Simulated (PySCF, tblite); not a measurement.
Isomers of C8H10S. Computed with GFN2-xTB (tblite): harmonic, unscaled wavenumbers at the GFN2-xTB geometry, gas phase. Against measured fundamentals such values can be off by several per cent, at times by over 20. Modes of hydrogen on sulfur can be 10 to 20 % off. One conformer each.

Electronic energies: PBE0/pcSseg-1 single points on the GFN2-xTB geometries (PySCF, gas phase).

```
              SMILES  electronic energy, lowest = 0 (kJ/mol)
C#C/C(C)=C(\C)C(C)=S                                   297.0
    CC(=S)C1=CC=CCC1                                   112.3
        C=Cc1sccc1CC                                    88.7
    C#C/C=C/C(=S)CCC                                   292.7
    C=CCC(=S)C1=CCC1                                   257.6
       Cc1cccc(S)c1C                                     0.0
```

How do GFN2-xTB zero-point energies change the relative energies?

| SMILES | ZPE (kJ/mol) | of it from modes above 1550 cm⁻¹ | electronic (kJ/mol) | with ZPE, lowest = 0 (kJ/mol) | lowest mode (cm⁻¹) | rings |
| --- | --- | --- | --- | --- | --- | --- |
| Cc1cccc(S)c1C | 396.8 | 197.3 | 0.0 | 0.0 | 89 | 1 |
| C=Cc1sccc1CC | 401.4 | 192.9 | 88.7 | 93.4 | 39 | 1 |
| CC(=S)C1=CC=CCC1 | 404.5 | 190.2 | 112.3 | 120.0 | 47 | 1 |
| C=CCC(=S)C1=CCC1 | 399.2 | 201.6 | 257.6 | 260.1 | 44 | 1 |
| C#C/C=C/C(=S)CCC | 395.8 | 205.2 | 292.7 | 291.7 | 30 | 0 |
| C#C/C(C)=C(\C)C(C)=S | 393.7 | 205.4 | 297.0 | 293.9 | 31 | 0 |

The zero-point energies span 10.8 kJ/mol, from `C#C/C(C)=C(\C)C(C)=S` to `CC(=S)C1=CC=CCC1`. The order is unchanged.

And how do the electronic energies of GFN2-xTB itself compare?

`Cc1cccc(S)c1C` 0.0; `C=Cc1sccc1CC` 91.1; `CC(=S)C1=CC=CCC1` 103.6; `C=CCC(=S)C1=CCC1` 238.7; `C#C/C=C/C(=S)CCC` 270.0; `C#C/C(C)=C(\C)C(C)=S` 248.2 kJ/mol, lowest = 0. Against the energies above, taken from the same isomer `Cc1cccc(S)c1C`, the largest difference is 48.8 kJ/mol.

What do entropy and thermal enthalpy add at 298.15 K and 1 bar (rigid rotor, harmonic oscillator, one conformer each)?

```tsv
SMILES	point group	symmetry number	S (J/(mol K))	H − H(0) (kJ/mol)	ZPE + H − H(0) − TS (kJ/mol)
Cc1cccc(S)c1C	C1	1	396.4	27.67	306.2
C=Cc1sccc1CC	Cs	1	403.2	27.53	308.8
CC(=S)C1=CC=CCC1	C1	1	394.6	26.41	313.2
C=CCC(=S)C1=CCC1	C1	1	417.6	28.24	303.0
C#C/C=C/C(=S)CCC	C1	1	437.9	31.14	296.4
```

Not tabulated: `C#C/C(C)=C(\C)C(C)=S` (point group not settled).

Wall time of the runs with 19 atoms in the input, where recorded: PBE0/pcSseg-1 NMR shielding in PySCF (6 runs), 37 to 86 s each. They ran on one thread of various Arm Neoverse and Intel Xeon processors (where recorded). Each time covers all that its run computed. Some hosts were shared with other jobs, which can slow a run.
